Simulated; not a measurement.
Problem. These are the eigenvalues of the occupied orbitals of an atom or ion with whole-number occupations (Ry). Calculated with a radial shooting solver on a logarithmic mesh with Libxc functionals: Dirac Kohn-Sham, relativistic LDA (MacDonald-Vosko exchange, VWN5 correlation), spin-unpolarised, spherical densities, finite nucleus; Fermi nuclear charge, rms radius of each element as measured or else 0.836 A^(1/3) + 0.57 fm.

orbital  eigenvalue
1s1/2     -6797.470
2s1/2     -1235.560
2p1/2     -1189.453
2p3/2     -1011.514
3s1/2     -307.6747
3p1/2     -286.5487
3p3/2     -246.5174
3d3/2     -211.6302
3d5/2     -203.1210
4s1/2     -79.18490
4p1/2     -69.90383
4p3/2     -59.93560
4d3/2     -44.74497
4d5/2     -42.87171
4f5/2     -23.00972
4f7/2     -22.56756
5s1/2     -22.27723
5p1/2     -18.92626
5p3/2     -16.81893
5d3/2     -11.87721
5d5/2     -11.56593

Which element is it, and in what charge state? The configuration may be excited. Open shells, if any, fill j = l - 1/2 first.

Solution. Z = 84, polonium, charge +9: Po9+ in [Xe] 4f14 5d7. The list shows which subshells hold electrons but not how many an open one holds; the 1s level, -3398.7 hartree, gives Z - s = 82.4 by -(Z - s)^2/2, which with screening and relativity narrows Z to a few neighbours, and the depths of the outer levels then fix element, charge and occupations together.

Time and hardware: the run behind this took 0.16 s of wall time on one thread (processor not recorded).
